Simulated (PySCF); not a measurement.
From results back to the method.

Compound: furfural, C5H4O2.
Atom-mapped SMILES: `[O:1]=[CH:2][c:3]1[cH:4][cH:5][cH:6][o:7]1` (hydrogens: H8 on C2; H9 on C4; H10 on C5; H11 on C6)

The closed-shell ground state was solved 7 times with PySCF (density fitting, gas phase), always in the def2-SVPD basis (178 functions), with these functionals: B3LYP, BHandHLYP, CAM-B3LYP, HF, LC-wPBE, LDA and wB97X-D. Isolated species at its PBE0-D3(BJ)/def2-SVP geometry (one conformer only).

```tsv
row	total energy (Eh)	HOMO (eV)	LUMO (eV)	dipole (D)
P	-342.8897	-9.83	0.26	3.52
Q	-340.3142	-6.16	-3.09	3.79
R	-343.1198	-7.15	-2.15	3.75
S	-341.1097	-9.29	1.74	3.85
T	-342.9618	-8.56	-0.84	3.67
U	-342.9160	-8.15	-0.90	3.77
V	-342.9968	-9.09	-0.18	3.66
```

**Question.** Which functional belongs to which row?

**Answer.** P = LC-wPBE, Q = LDA, R = B3LYP, S = HF, T = CAM-B3LYP, U = BHandHLYP, V = wB97X-D. By rising HOMO–LUMO gap: LDA (LDA) 3.07 eV; B3LYP (global hybrid, 20 % exact exchange) 5.00 eV; BHandHLYP (global hybrid, 50 % exact exchange) 7.25 eV; CAM-B3LYP (range-separated hybrid) 7.72 eV; wB97X-D (range-separated hybrid) 8.91 eV; LC-wPBE (range-separated hybrid) 10.09 eV; HF (all exact exchange) 11.03 eV. Total energies of different functionals aren't bounds to one another; each is stationary for its own functional.

Shape of the structure used: `[O:1]=[CH:2][c:3]1[cH:4][cH:5][cH:6][o:7]1`: O1–C2–C3–C4 0°.

The pairwise dispersion term of wB97X-D wasn't added to the energies; at a given geometry it leaves orbitals and properties as they are.

Wall times with 11 atoms in the input: TDDFT HF/def2-SVPD, 13 s; TDDFT BHandHLYP/def2-SVPD, 38 s; TDDFT B3LYP/def2-SVPD, 73 s; TDDFT LDA/def2-SVPD, 75 s; TDDFT wB97X-D/def2-SVPD, 77 s; TDDFT LC-wPBE/def2-SVPD, 85 s; TDDFT CAM-B3LYP/def2-SVPD, 86 s. They ran on one thread (processor not recorded). The times give a sense of scale, and aren't a controlled comparison.
